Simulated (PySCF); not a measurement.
F₂S, SMILES FSF. Atoms are numbered in the order given.

```xyz
3

F      0.0000    -1.2150    -0.4910
S      0.0000     0.0000     0.5524
F      0.0000     1.2150    -0.4910
```
Charge 0, spin multiplicity 1.

Geometry: r2SCAN-D4/def2-TZVP.

The numbers are results of r2SCAN/def2-TZVPD run with PySCF, not measurements.

Mulliken values depend strongly on the basis, most of all with diffuse functions as here. ESP charges are fitted to the potential on shells at 1.4 to 2.0 van der Waals radii. Atomic charges (e):

| atom | meta-Löwdin | IAO | Mulliken | ESP fit |
|---|---|---|---|---|
| F1 | -0.37 | -0.41 | -0.14 | (withheld) |
| S2 | 0.74 | 0.82 | 0.28 | (withheld) |
| F3 | -0.37 | -0.41 | -0.14 | (withheld) |

What belongs in the gaps? (An estimate is asked for; the answer gives what the named calculation found.)


- F1, ESP fit: -0.08
- S2, ESP fit: 0.16
- F3, ESP fit: -0.08
